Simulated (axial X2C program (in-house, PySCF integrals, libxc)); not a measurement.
# Ω levels of HMtH⁺ from open-shell CI on d6 s0 p(π)0

Computed with an in-house all-electron X2C program for linear molecules (integrals from PySCF): two-component X2C with atomic mean-field Coulomb and Gaunt terms, basis H dyall-v3z, Mt dyall-v3z (cores contracted in-house). Orbitals come from Hartree–Fock averaged over the configuration Mt d6 s0 p(π)0; CI then distributes these electrons over the d, s, p(π) shells of Mt.

H–Mt–H held linear, both bonds 1.719 Å (near the minimum of the configuration average).

Lowest levels of this model:

```tsv
Ω	energy (cm⁻¹)	g∥	configuration
0	0	0.00	100% d6
1	1903	3.21	100% d6
2	2694	5.93	100% d6
3	2908	8.50	100% d6
4	5568	11.41	100% d6
0	7548	0.00	100% d6
1	8433	2.91	100% d6
2	9739	6.35	100% d6
1	12037	3.42	100% d6
2	12558	4.41	100% d6
0	12616	0.00	100% d6
3	14096	8.35	100% d6
1	15981	2.08	100% d6
0	16444	0.00	100% d6
0	16727	0.00	100% d6
3	17297	6.82	100% d6
2	18308	4.23	100% d6
0	20145	0.00	100% d6
4	20386	8.78	100% d6
5	21958	11.69	100% d6
4	23176	8.77	100% d6
3	24105	5.77	100% d6
0	24338	0.00	100% d6
0	24376	0.00	100% d6
```

g∥ is the magnitude of 2⟨Lz + ge Sz⟩ for the +Ω component.

This point took 2.2 s on 1 thread of Intel(R) Xeon(R) 6975P-C (Granite Rapids), with other jobs on the host.

Dynamic correlation is missing, so gaps between terms are too wide and other configurations may lie lower; the lowest level listed is that of this model, not necessarily the ground state. For d shells the ligand-field splittings (σ, π, δ) and their order can be off by a thousand cm⁻¹ or more. At most 4 roots were kept for each Ω > 0 (twice that for Ω = 0) within 3.2 eV of the lowest, so higher up levels can be missing between those listed; levels with Ω > 0 are doubly degenerate and listed once, Ω = 0 levels singly. Some active spinors are only partly of the character that their shell is named for, so the shell names and counts are nominal. States that fill the shells left empty in the average are placed too high. The molecule was held linear; bending was not examined.
